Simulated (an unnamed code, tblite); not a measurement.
Isomers of Ag2F2 (singlet), found by a short tight-binding search and relaxed with PBE-D4/def2-TZVP in the unnamed code.

In the def2 sets Ag takes a core potential; there is no spin–orbit coupling. The xTB rows come from tblite. LC-ωPBE has ω = 0.4 bohr⁻¹. Correlated methods freeze 2 core orbitals; core or outer-core shells of Ag are correlated, in sets that lack core-valence functions.

Other spin states were run for one of them alone.

A:

```xyz
4

Ag    0.2487    0.2099    1.4362
Ag   -0.2485   -0.2098   -1.4358
F     0.9693    1.3069   -0.3573
F    -0.9696   -1.3069    0.3569
```

B:

```xyz
4

Ag    0.4110   -0.5214    0.3073
Ag   -1.1102    1.4009   -0.8319
F     0.7154    1.5342    0.4104
F    -0.0162   -2.4137    0.1143
```

Task: Estimate which lies lowest at each level, and how far above it the others are (kcal/mol).

Result: 
```tsv
level	A	B
GFN1-xTB	0.0	9.4
GFN2-xTB	0.0	2.7
HF/def2-TZVP	0.0	25.2
PBE-D4/def2-TZVP	0.0	2.0
r2SCAN-D4/def2-TZVP	0.0	3.5
r2SCANh-D4/def2-TZVP	0.0	6.1
PBE0-D4/def2-TZVP	0.0	8.8
LC-ωPBE/def2-TZVP	0.0	12.5
MP2/def2-TZVP	0.0	11.7
CCSD/def2-TZVP	0.0	14.3
CCSD(T)/def2-TZVP	0.0	12.3
```
Point groups (tolerance 0.1 Å): A D2h, B Cs. Lower isomers may exist.

The unnamed code was a development build.
